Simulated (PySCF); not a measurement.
## Effect of structural changes

The calculation used TDA CAM-B3LYP/aug-cc-pVDZ excited states, vertical, gas phase in PySCF 2.14.0. Geometry: PBE0-D3(BJ)/def2-SVP.

Each molecule in one low-energy conformer.

Task: How does the vertical S1–T1 gap change along this series?
- CSc1ccc(Cl)cc1 (H on C replaced by Cl)
- CSc1ccc(C#N)cc1 (H on C replaced by CN)
- CSc1ccc(CO)cc1 (H on C replaced by CH2OH)

Result: 
| molecule | S1 (eV) | S1 from | f(S1) | T1 (eV) | T1 from | S1 − T1 (eV) | S0–T1 spin-orbit coupling (cm⁻¹) | S1–T1 spin-orbit coupling (cm⁻¹) |
| --- | --- | --- | --- | --- | --- | --- | --- | --- |
| CSc1ccc(Cl)cc1 | 4.78 | HOMO→LUMO+1 | 0.018 | 3.65 | HOMO→LUMO+2 | 1.14 | 0.47 | 0.06 |
| CSc1ccc(C#N)cc1 | 4.84 | HOMO→LUMO+2 | 0.054 | 3.37 | HOMO→LUMO | 1.47 | 0.49 | 0.04 |
| CSc1ccc(CO)cc1 | 4.86 | HOMO→LUMO+3 | 0.016 | 3.72 | HOMO→LUMO+2 | 1.14 | 1.25 | 0.66 |

The vertical S1–T1 gap is lowest for CSc1ccc(Cl)cc1 and highest for CSc1ccc(C#N)cc1.

Time and hardware: 3 timed runs behind this (inputs of 16 to 20 atoms) took 68 s to 3.7 min of wall time each, on one thread of Arm Neoverse V1 or Arm Neoverse V2. The hosts were shared with other jobs, which can slow a run.
